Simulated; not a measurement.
Reactions of `CSCS[SiH3]`.

Isolated molecules relaxed with PBE0-D4/def2-TZVP; ΔE leaves out vibrations. CCSD(T)/CBS is the MP2 limit (def2-TZVPP, def2-QZVPP) plus CCSD(T) − MP2 in def2-TZVPP, frozen cores. This one scheme is used for every species. DFT in def2-TZVPP. B3LYP here is the variant with VWN-RPA as its local correlation; programs differ in this. For As, Ge, Sc outer-core shells are correlated without core-valence functions, which leaves a few kJ/mol of doubt a bond. Scalar relativity is left out up to krypton. One conformer a species, not always the lowest.

```tsv
reaction	MP2/CBS(def2) (eV)	ωB97X-V (eV)	B3LYP-D4 (eV)	PBE-D4 (eV)
`CSCS[SiH3]` + `[SiH3][NH][AlH][Cl]` → `[SiH3][N]([SiH3])[AlH][Cl]` + `CSCS`	0.05	0.04	0.04	0.13
`CSCS[SiH3]` + `BS[SiH3]` → `[SiH3]BS[SiH3]` + `CSCS`	0.83	0.71	0.71	0.64
`CSCS[SiH3]` + H₂S → `[SiH3]SCS` + CH₃SH	0.21	0.16	0.18	0.19
`CSCS[SiH3]` + `CSBO` → `CSBO[SiH3]` + `CSCS`	-0.27	-0.30	-0.33	-0.14
`CSCS[SiH3]` + `[SiH3]N[AsH2]` → `CN([SiH3])[AsH2]` + `[SiH3]SCS`	0.50	0.45	0.44	0.46
`CSCS[SiH3]` + H₂S → `CSCS` + `[SiH3]S`	0.07	0.03	0.05	0.06
`CSCS[SiH3]` + `[NH2][Sc]([OH])[OH]` → `[NH2][Sc]([OH])[O][SiH3]` + `CSCS`	-0.52	-0.56	-0.57	-0.39
`CSCS[SiH3]` + `Cl[SiH2][NH][GeH2][Cl]` → `C[N]([SiH2]Cl)[GeH2][Cl]` + `[SiH3]SCS`	0.47	0.42	0.41	0.44
`CSCS[SiH3]` + `[OH][GeH2][OH]` → `[OH][GeH2][O][SiH3]` + `CSCS`	-0.43	-0.49	-0.49	-0.30
`CSCS[SiH3]` + NH₃ → `CSCN` + `[SiH3]S`	0.35	0.18	0.22	0.24
```

Task: Give the CCSD(T)/CBS values in the same order. (Best estimate.)

Result: Computed: 0.03, 0.72, 0.18, -0.31, 0.46, 0.05, -0.57, 0.43, -0.47, 0.26 eV.

Largest T1 diagnostic: 0.016, for `[NH2][Sc]([OH])[OH]`.

Wall-clock times of runs on species here (3 to 13 atoms): PBE-D4/def2-TZVPP single point (22 runs), 0.2 to 9.5 s each on 2 to 4 threads, plus one NVIDIA H100 GPU for 4 of the runs; PBE0-D4/def2-TZVP vibrational analysis (18 runs), 2.9 s to 3.7 min each on 2 to 4 threads, plus one NVIDIA H100 GPU for 2 of the runs. They ran on various AMD EPYC, Arm Neoverse and Intel Xeon processors (where recorded). Some hosts and some GPUs were shared, and the program was a development build.
